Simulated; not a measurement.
All-electron atom: Db in [Rn] 5f14 6d3 7s2 (the NIST ground configuration). Calculated with a radial shooting solver on a logarithmic mesh with Libxc functionals: Dirac Kohn-Sham, BLYP, spin-unpolarised, spherical densities, finite nucleus; open shells fill j = l - 1/2 first; Fermi nuclear charge, rms radius 5.96 fm (estimated from 0.836 A^(1/3) + 0.57 fm).

Unscreened Slater integrals over Kohn-Sham orbitals (cm^-1). Large and small components are both included. Empty in this configuration: 6d5/2.

F0(6d3/2,6d3/2): 81310
F2(6d3/2,6d3/2): 40776
F0(6d3/2,7s1/2): 68944
G2(6d3/2,7s1/2): 26590
F0(6d3/2,5f7/2): 105870
F2(6d3/2,5f7/2): 29286
G3(6d3/2,5f7/2): 10526
G5(6d3/2,5f7/2): 8031.2
F0(6d3/2,5f5/2): 106210
F2(6d3/2,5f5/2): 28436
G1(6d3/2,5f5/2): 12237
G3(6d3/2,5f5/2): 9702.6
F0(6d3/2,6d5/2): 76584
F2(6d3/2,6d5/2): 37862
G2(6d3/2,6d5/2): 37668
G4(6d3/2,6d5/2): 24297
F0(7s1/2,7s1/2): 62471
F0(7s1/2,5f7/2): 80334
G3(7s1/2,5f7/2): 3394.9
F0(7s1/2,5f5/2): 80492
G3(7s1/2,5f5/2): 3212.8
F0(7s1/2,6d5/2): 66162
G2(7s1/2,6d5/2): 28079
F0(5f7/2,5f7/2): 217530
F2(5f7/2,5f7/2): 108600
F4(5f7/2,5f7/2): 71368
F6(5f7/2,5f7/2): 52611
F0(5f7/2,5f5/2): 220680
F2(5f7/2,5f5/2): 110220
F4(5f7/2,5f5/2): 72478
G2(5f7/2,5f5/2): 109980
G4(5f7/2,5f5/2): 72345
G6(5f7/2,5f5/2): 53356
F0(5f7/2,6d5/2): 96249
F2(5f7/2,6d5/2): 23996
F4(5f7/2,6d5/2): 11381
G1(5f7/2,6d5/2): 9938.9
G3(5f7/2,6d5/2): 7881.7
G5(5f7/2,6d5/2): 6054.1
F0(5f5/2,5f5/2): 223960
F2(5f5/2,5f5/2): 112020
F4(5f5/2,5f5/2): 73738
F0(5f5/2,6d5/2): 96503
F2(5f5/2,6d5/2): 23243
F4(5f5/2,6d5/2): 10833
G1(5f5/2,6d5/2): 8889.3
G3(5f5/2,6d5/2): 7229.9
G5(5f5/2,6d5/2): 5600.9
F0(6d5/2,6d5/2): 72527
F2(6d5/2,6d5/2): 35751
F4(6d5/2,6d5/2): 22955

Time and hardware: the run behind this needed 0.37 s of wall time on one thread (processor not recorded).
